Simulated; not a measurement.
Reactions of C₂H₇BSe (`B[Se]CC`).

Computed with an electronic-structure code on PBE0-D4/def2-TZVP structures; ΔE is electronic, products minus reactants. CCSD(T)/CBS adds triple-zeta CCSD(T) − MP2 to the extrapolated MP2 energy (def2 sets, frozen cores). This one scheme is used for every species. DFT in def2-TZVPP. Elements past krypton have def2 core potentials. For Ga, Hf, Se, Sn outer-core shells are correlated without core-valence functions, which leaves a few kJ/mol of doubt a bond. Scalar relativity is left out up to krypton. Each species was taken in one conformer, which may not be the lowest. Close contacts that the SMILES don't draw, and that count in the energies: H···Hf 2.67 Å in `CC[Se][Hf]([Cl])([Cl])[Cl]`.

```json
{"reaction": "`B[Se]CC` + `N=C(O)O` → `CN=C(O)O` + `B[Se]C`", "PBE-D4 (kJ/mol)": "26", "ωB97X-V (kJ/mol)": "27", "ωB97M-V (kJ/mol)": "29"}
{"reaction": "`B[Se]CC` + `[CH3][AlH][SiH3]` → `[BH2][AlH][SiH3]` + `CC[Se]C`", "PBE-D4 (kJ/mol)": "172", "ωB97X-V (kJ/mol)": "166", "ωB97M-V (kJ/mol)": "173"}
{"reaction": "`B[Se]CC` + `[SH][GaH][Cl]` → `B[S][GaH][Cl]` + `CC[SeH]`", "PBE-D4 (kJ/mol)": "15", "ωB97X-V (kJ/mol)": "12", "ωB97M-V (kJ/mol)": "12"}
{"reaction": "`B[Se]CC` + `C[CH2][AlH][SH]` → `B[Se][CH2][AlH][SH]` + `CCC`", "PBE-D4 (kJ/mol)": "-27", "ωB97X-V (kJ/mol)": "-24", "ωB97M-V (kJ/mol)": "-25"}
{"reaction": "`B[Se]CC` + `Cl[SiH2][SnH3]` → `B[Se][SiH2]Cl` + `C[CH2][SnH3]`", "PBE-D4 (kJ/mol)": "-34", "ωB97X-V (kJ/mol)": "-42", "ωB97M-V (kJ/mol)": "-45"}
{"reaction": "`B[Se]CC` + `C#CC` → `BC#CC` + `CC[SeH]`", "PBE-D4 (kJ/mol)": "36", "ωB97X-V (kJ/mol)": "36", "ωB97M-V (kJ/mol)": "36"}
{"reaction": "`B[Se]CC` + `C=CN(CC)C(C)(C)C` → `BN(CC)C(C)(C)C` + `C=C[Se]CC`", "PBE-D4 (kJ/mol)": "-43", "ωB97X-V (kJ/mol)": "-47", "ωB97M-V (kJ/mol)": "-51"}
{"reaction": "`B[Se]CC` + `[SH][Hf]([Cl])([Cl])[Cl]` → `CC[Se][Hf]([Cl])([Cl])[Cl]` + `BS`", "PBE-D4 (kJ/mol)": "-9", "ωB97X-V (kJ/mol)": "-9", "ωB97M-V (kJ/mol)": "-11"}
{"reaction": "`B[Se]CC` + `CB1C=C1` → `BB1C=C1` + `CC[Se]C`", "PBE-D4 (kJ/mol)": "136", "ωB97X-V (kJ/mol)": "133", "ωB97M-V (kJ/mol)": "138"}
{"reaction": "`B[Se]CC` + `O[SiH](O)[SiH2][SiH3]` → `B[Se][SiH2][SiH3]` + `CC[SiH](O)O`", "PBE-D4 (kJ/mol)": "-82", "ωB97X-V (kJ/mol)": "-94", "ωB97M-V (kJ/mol)": "-102"}
```

Problem. Give the CCSD(T)/CBS values in the same order. (Best estimate.)

Solution. The calculation gave: 32, 173, 16, -27, -46, 44, -52, -11, 140, -98 kJ/mol.

Largest T1 diagnostic: 0.015, for `BS`.

Wall times of runs on species here (5 to 26 atoms): PBE-D4/def2-TZVPP single point (29 runs), 0.66 to 13 s each on 2 to 4 threads, plus one NVIDIA H100 GPU for 4 of the runs; wB97X-V/def2-TZVPP single point (29 runs), 1.6 to 22 s each on 2 to 4 threads, plus one NVIDIA H100 GPU for 4 of the runs; PBE0-D4/def2-TZVP relaxation (29 runs), 4.1 s to 2.8 min each on 2 to 4 threads, plus one NVIDIA H100 GPU for 4 of the runs; PBE0-D4/def2-TZVP vibrational analysis (21 runs), 8 s to 6.4 min each on 2 to 4 threads, plus one NVIDIA H100 GPU for one of the runs. They ran on various AMD EPYC, Arm Neoverse and Intel Xeon processors (where recorded). Some hosts and some GPUs were shared with other jobs. The program was a development build.
